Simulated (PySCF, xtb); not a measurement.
Al(H)3(NH3) (AlH6N), SMILES N.[AlH3] (of its parts, which are bonded in the computed structure), neutral, multiplicity 1.

Harmonic wavenumbers (cm⁻¹) from GFN2-xTB (xtb) at its own minimum, in rising order: 141, 225, 226, 365, 464, 465, 755, 777, 777, 1213, 1484, 1485, 1669, 1671, 1672, 3369, 3373, 3374.

Task: What does PBE0-D3(BJ)/def2-TZVP (PySCF 2.14.0) give at its own minimum? (Estimate from the structure and the level; the computed values follow.)

Result: 131, 375, 375, 423, 704, 704, 762, 780, 780, 1245, 1653, 1653, 1847, 1847, 1864, 3490, 3607, 3607. Paired by order, the mean absolute difference is 131 cm⁻¹ and the zero-point energies are 33.6 and 36.9 kcal/mol.
